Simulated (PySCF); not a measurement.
Several compounds and their computed core spectra got separated.

Method used: delta-SCF UKS SCAN, pcX-2 on the ionised atom, pcseg-1 elsewhere, spin-free X2C (PySCF). Geometries: PBE0-D3(BJ)/def2-SVP; isolated species, one conformer each.

Line lists (1s up to Mg, 2p3/2 beyond, nothing for Al; areas count atoms within a level, one atom standing for each set equivalent by bonding):
1. C 1s: 290.13 (area 1), 290.14 (area 2), 290.20 (area 2), 290.20 (area 1), 292.00 (area 1), 292.01 (area 1) eV; O 1s: 538.28 eV
2. C 1s: 285.02 eV; Si 2p3/2: 102.63 eV; Cl 2p3/2: 200.19 eV
3. C 1s: 289.93 (area 1), 289.96 (area 2), 289.96 (area 2), 290.14 (area 1), 290.69 (area 1), 291.27 (area 1) eV; N 1s: 404.69 eV

Structures:
A. `Cc1ccc(CN)cc1`
B. `[SiH3][CH2][AlH2-][Cl]`
C. `COCc1ccccc1`

Q: Which list belongs to which compound?

A: 
- 1 = C: no other candidate has this set of levels. C 1s: 290.13 aromatic CH carbon, 290.14 aromatic CH carbon (×2), 290.20 aromatic CH carbon (×2), 290.20 substituted aromatic carbon, 292.00 methoxy carbon, 292.01 sp3 carbon bound to oxygen; O 1s: 538.28 ether oxygen.
- 2 = B: no other candidate has this set of levels. C 1s: 285.02 sp3 carbon bound to silicon; Si 2p3/2: 102.63 SiH3 silicon; Cl 2p3/2: 200.19 chlorine bonded to Al.
- 3 = A: no other candidate has this set of levels. C 1s: 289.93 substituted aromatic carbon, 289.96 aromatic CH carbon (×2), 289.96 aromatic CH carbon (×2), 290.14 substituted aromatic carbon, 290.69 benzylic-type carbon, 291.27 sp3 carbon bound to nitrogen; N 1s: 404.69 primary amine nitrogen.

Spin–orbit coupling isn't in the SCF: each 2p doublet comes from a relaxed spin-free hole plus a matrix of the shell (mean-field spin–orbit coupling and the ground-state 2p splitting), with 2p3/2 averaged over its two sublevels.

Cost: 3 timed runs behind this (inputs of 11 to 20 atoms) took 34 s to 3.1 min of wall time each, on one thread (processor not recorded).
